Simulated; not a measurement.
Ionisation ladder of lawrencium, from Lr66+ to Lr87+. Each ion is in the ground configuration listed by NIST, and IE = E(next ion) - E(this ion). All-electron calculation, scalar-relativistic Kohn-Sham, LDA (Slater exchange, VWN5 correlation), spin-polarised, spherical densities, finite nucleus; open shells are filled with parallel spins first (spin-orbit coupling, left out, can overturn this in heavy ions); Fermi nuclear charge, rms radius 5.95 fm (estimated from 0.836 A^(1/3) + 0.57 fm). Program: a radial shooting solver on a logarithmic mesh with Libxc functionals.

| species | configuration | IE, Delta-SCF (eV) | <r> HOMO (bohr) | IE, NIST (eV) | kind | error (eV) |
|---|---|---|---|---|---|---|
| Lr66+ | [Kr] 4d1 | 4576.4 | 0.259 | 4630 | theory | -53.6 |
| Lr67+ | [Kr] | 5133.1 | 0.260 | 4990 | theory | +143.1 |
| Lr68+ | [Ar] 3d10 4s2 4p5 | 5219.4 | 0.259 | 5070 | theory | +149.4 |
| Lr69+ | [Ar] 3d10 4s2 4p4 | 5304.7 | 0.258 | 5160 | theory | +144.7 |
| Lr70+ | [Ar] 3d10 4s2 4p3 | 5412.0 | 0.257 | 5250 | theory | +162.0 |
| Lr71+ | [Ar] 3d10 4s2 4p2 | 5499.7 | 0.256 | 5920 | theory | -420.3 |
| Lr72+ | [Ar] 3d10 4s2 4p1 | 5586.3 | 0.255 | 6030 | theory | -443.7 |
| Lr73+ | [Ar] 3d10 4s2 | 6320.4 | 0.240 | 6290 | theory | +30.4 |
| Lr74+ | [Ar] 3d10 4s1 | 6420.9 | 0.239 | 6390 | theory | +30.9 |
| Lr75+ | [Ar] 3d10 | 10060.2 | 0.116 | 9920 | theory | +140.2 |
| Lr76+ | [Ar] 3d9 | 10256.4 | 0.115 | 10110 | theory | +146.4 |
| Lr77+ | [Ar] 3d8 | 10453.3 | 0.115 | 10310 | theory | +143.3 |
| Lr78+ | [Ar] 3d7 | 10651.0 | 0.114 | 10520 | theory | +131.0 |
| Lr79+ | [Ar] 3d6 | 10849.0 | 0.114 | 10720 | theory | +129.0 |
| Lr80+ | [Ar] 3d5 | 11101.9 | 0.113 | 10920 | theory | +181.9 |
| Lr81+ | [Ar] 3d4 | 11306.3 | 0.112 | 11470 | theory | -163.7 |
| Lr82+ | [Ar] 3d3 | 11511.5 | 0.112 | 11680 | theory | -168.5 |
| Lr83+ | [Ar] 3d2 | 11717.4 | 0.111 | 11910 | theory | -192.6 |
| Lr84+ | [Ar] 3d1 | 11923.5 | 0.111 | 12120 | theory | -196.5 |
| Lr85+ | [Ar] | 13165.9 | 0.123 | 12710 | theory | +455.9 |
| Lr86+ | [Ne] 3s2 3p5 | 13350.1 | 0.122 | 12890 | theory | +460.1 |
| Lr87+ | [Ne] 3s2 3p4 | 13531.4 | 0.122 | 13090 | theory | +441.4 |

Reference values: NIST Atomic Spectra Database (exp. = measured, semi-emp. = semi-empirical, theory = theoretical value adopted there). The ionisation energy per charge of the ion left behind rises most, in proportion, at Lr75+ ([Ar] 3d10), from 85.611 to 132.37 eV. Open shells are spherical and high-spin; term and fine-structure splittings are not resolved. Spin-orbit splitting is averaged out at the scalar-relativistic level.

Time and hardware: 23 timed runs behind this took 0.14 to 0.24 s of wall time each (median 0.19 s), on one thread (processor not recorded).
